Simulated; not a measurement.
Two isomers of C3H9AlSi: A = `C[Si]1([AlH2])CC1`, B = `C=[CH][Al]([CH3])[SiH3]`.

Isolated molecules relaxed with PBE0-D4/def2-TZVP; ΔE leaves out vibrations. CCSD(T)/CBS adds triple-zeta CCSD(T) − MP2 to the extrapolated MP2 energy (def2 sets, frozen cores). Functionals use def2-TZVPP. One conformer a species, not always the lowest.

A:

```xyz
14

C     0.440    1.853   -0.670
Si    0.049    0.215    0.159
Al   -0.061   -0.156    2.532
C    -0.993   -0.961   -0.883
C     0.479   -1.305   -0.869
H    -0.292    2.618   -0.402
H     1.428    2.217   -0.382
H     0.424    1.731   -1.756
H    -0.410   -1.630    3.017
H     0.195    0.981    3.614
H    -1.394   -0.558   -1.809
H    -1.669   -1.654   -0.395
H     1.034   -1.125   -1.785
H     0.769   -2.224   -0.372
```

B:

```xyz
14

C     1.055   -0.203   -2.250
C     0.336   -0.975   -1.430
Al   -0.267   -0.304    0.293
C    -1.319   -1.431    1.494
Si    0.373    2.013    0.839
H     1.413   -0.538   -3.222
H     1.327    0.818   -1.986
H     0.115   -1.983   -1.784
H    -2.248   -1.748    1.007
H    -1.585   -0.937    2.431
H    -0.772   -2.347    1.740
H    -0.131    2.452    2.173
H    -0.153    2.989   -0.162
H     1.855    2.193    0.858
```

Question: Which isomer does CCSD(T)/CBS put lower? Give the gap. (An estimate is asked.)

Answer: the program gave: B, by 8.5 kcal/mol.

Question: Give E(B) − E(A) in kcal/mol with ωB97M-V, MP2/def2-TZVPP, HF/def2-TZVPP, PBE-D4, PBE0-D4, CCSD/def2-TZVPP, CCSD(T)/def2-TZVPP. (Best estimate.)

Answer: Computed: ωB97M-V -7.0, MP2/def2-TZVPP -5.2, HF/def2-TZVPP -16.5, PBE-D4 -3.9, PBE0-D4 -3.8, CCSD/def2-TZVPP -9.6, CCSD(T)/def2-TZVPP -8.8. None reverses the order clearly.

Largest T1 diagnostic: 0.012.

The D4 term adds +0.9 kcal/mol with B3LYP and +0.4 kcal/mol with PBE0; it sums over pairs of atoms, weighted by their polarisabilities, and B3LYP, whose exchange is more repulsive, gets the larger term. In def2-TZVPP, CCSD(T) changes the Hartree–Fock value by +7.7 kcal/mol (the triples alone add +0.8 kcal/mol) and MP2 changes it by +11.2 kcal/mol.

B3LYP here is the variant with VWN-RPA as its local correlation; programs differ in this.

Wall-clock times of runs on species here (14 atoms): PBE-D4/def2-TZVPP single point (2 runs), 3.4 to 3.8 s each; PBE0-D4/def2-TZVPP single point (2 runs), 4.2 to 4.6 s each; B97M-V/def2-TZVPP single point, 6 s; PBE0-D4/def2-TZVP relaxation (2 runs), 37 to 48 s each; PBE0-D4/def2-TZVP vibrational analysis, 2.4 min; CCSD(T)/def2-TZVPP single point (2 runs), 13 to 16 min each. They ran on 4 threads of Arm Neoverse V1 (where recorded). Some hosts were shared, so the times are rough. The program was a development build.
